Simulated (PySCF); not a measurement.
GaH₅N₂. Atoms are numbered in the order given.

```xyz
8

Ga     0.0000     0.0000    -0.3350
H      0.0000     0.0000    -1.8921
N      0.0000     1.5534     0.6172
H      0.0000     2.4717     0.1890
H      0.0000     1.6126     1.6292
N      0.0000    -1.5534     0.6172
H      0.0000    -1.6126     1.6292
H      0.0000    -2.4717     0.1890
```

Geometry: B3LYP-D3(BJ)/def2-SVP. One conformer was computed; it need not be the lowest.

All values below come from HF/def2-TZVPD (PySCF).

Mulliken values depend strongly on the basis, most of all with diffuse functions as here. Atomic charges (e):

```
atom  Mulliken    IAO  meta-Löwdin
----  --------  -----  -----------
Ga1       0.61   0.96            …
H2       -0.24  -0.20            …
N3       -0.52  -0.89            …
H4        0.16   0.26            …
H5        0.17   0.25            …
N6       -0.52  -0.89            …
H7        0.17   0.25            …
H8        0.16   0.26            …
```

Task: Fill in the missing entries. (Estimate from the structure and the level; the computed values follow.)

Result: 
- Ga1, meta-Löwdin: 0.75
- H2, meta-Löwdin: -0.14
- N3, meta-Löwdin: -0.74
- H4, meta-Löwdin: 0.22
- H5, meta-Löwdin: 0.22
- N6, meta-Löwdin: -0.74
- H7, meta-Löwdin: 0.22
- H8, meta-Löwdin: 0.22
